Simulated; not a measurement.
F IV, configuration [He] 2s2 2p2. All-electron calculation, non-relativistic Kohn-Sham, exchange-only PBE, spin-polarised, spherical densities, point nucleus; open shells are filled with parallel spins first. Program: a radial shooting solver on a logarithmic mesh with Libxc functionals.

Unscreened Slater integrals over Kohn-Sham orbitals (eV). They are taken over the spin-up orbitals.

\begin{tabular}{lr}
integral & value \\ \hline
F0(2p,2p) & 30.390 \\
F2(2p,2p) & 14.171 \\
F0(2p,2s) & 29.099 \\
G1(2p,2s) & 17.501 \\
F0(2p,1s) & 42.331 \\
G1(2p,1s) & 5.6943 \\
F0(2s,2s) & 28.252 \\
F0(2s,1s) & 39.779 \\
G0(2s,1s) & 3.3159 \\
F0(1s,1s) & 145.20 \\
\end{tabular}

Derived for the open shells (J is the average intra-shell exchange parameter used in DFT+U). 2p: J = F2/5 = 2.834 eV; in LS coupling 1D lies 6 F2/25 = 3.401 eV above 3P.

The calculation behind this needed 0.08 s (wall time) on one thread (processor not recorded).
